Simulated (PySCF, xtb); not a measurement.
Al2(mu-OH)2(Cl)4 (Al2Cl4H2O2), SMILES [OH][Al]([Cl])[Cl].[OH][Al]([Cl])[Cl] (of the two monomers; the molecule is their bridged dimer), neutral, multiplicity 1.

GFN2-xTB (xtb 6.7.1) at its own geometry gives an orbital gap of 5.82 eV and a dipole moment of 0.02 D.

Coordinates come from a B3LYP-D3(BJ)/def2-SVP optimisation. A frequency run showed that this geometry is not a minimum. The isomer is the one that the SMILES or the coordinates give; other isomers of the formula were not compared. Other conformers were not sampled.

Problem. What does ωB97X/def2-TZVP (PySCF) give? (An estimate is asked for; the answer gives what the named calculation found.)

Solution. gap 12.64 eV (levels -11.53 and 1.10 eV), dipole 0.00 D.
